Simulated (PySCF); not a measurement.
## Spin states and ions at one geometry of La(NC)3

PySCF 2.14.0, RKS r2SCAN, La def2-SVP with ECP46, N def2-SVP, C def2-SVP; non-relativistic Hamiltonian with scalar-relativistic core potentials where named; density fitting; no spin-orbit coupling; singlets restricted, open shells unrestricted. The geometry is relaxed for charge 0, singlet, vacuum:

```xyz
7

La    0.0000    0.0000    0.0000
N     2.3549    0.0000    0.0000
C     3.5452    0.0000    0.0000
N    -1.1774    2.0394    0.0000
C    -1.7726    3.0703    0.0000
N    -1.1775   -2.0394    0.0000
C    -1.7726   -3.0702    0.0000
```

Energies count from the relaxed state; an electron taken off or put on is at rest in vacuum. Charges and spins are Mulliken's.

| state | energy (eV) | spin squared | charge on La1 (e) | spin on La1 (e) | dipole about the centre of mass (D) |
| --- | --- | --- | --- | --- | --- |
| charge 0, singlet, vacuum | 0.00 | 0.00 | 1.39 | 0.00 | 0.00 |
| charge 0, triplet, vacuum | 3.86 | 2.01 | 0.85 | 1.03 | 4.13 |
| charge +1, doublet, vacuum | 9.62 | 0.76 | 1.64 | 0.01 | 0.04 |

**Question.** What does the state charge -1, doublet, vacuum give?

**Answer.** energy (eV) -2.11, spin squared 0.75, charge on La1 (e) 0.59, spin on La1 (e) 1.03, dipole about the centre of mass (D) 0.00.

With an electron taken off (doublet) the charges change, summed by element, by La +0.25 e, N +0.10 e, C +0.66 e. The vertical ionisation energy is 9.62 eV, against −ε(HOMO) = 7.38 eV of the relaxed state. The level lies 2.2 eV too high, as is usual for semilocal functionals and global hybrids, which keep a self-interaction error.

With an electron put on (doublet) the charges change, summed by element, by La -0.80 e, N +0.12 e, C -0.32 e. The vertical electron affinity is 2.11 eV, against −ε(LUMO) = 3.77 eV of the relaxed state. The basis has no diffuse functions, which an added electron needs.

Open shells may have lower solutions than those found. Hard to converge, so the more doubtful: charge 0, triplet, vacuum; charge +1, doublet, vacuum.

No frequency check is given that shows the relaxed geometry to be a minimum.

Cost: 5 timed runs behind this (inputs of 7 atoms) needed 7.1 s to 2.3 min of wall time each (median 33 s), on 2 threads of Intel Xeon 6975P-C (Granite Rapids). The hosts were shared with other jobs, which can slow a run.
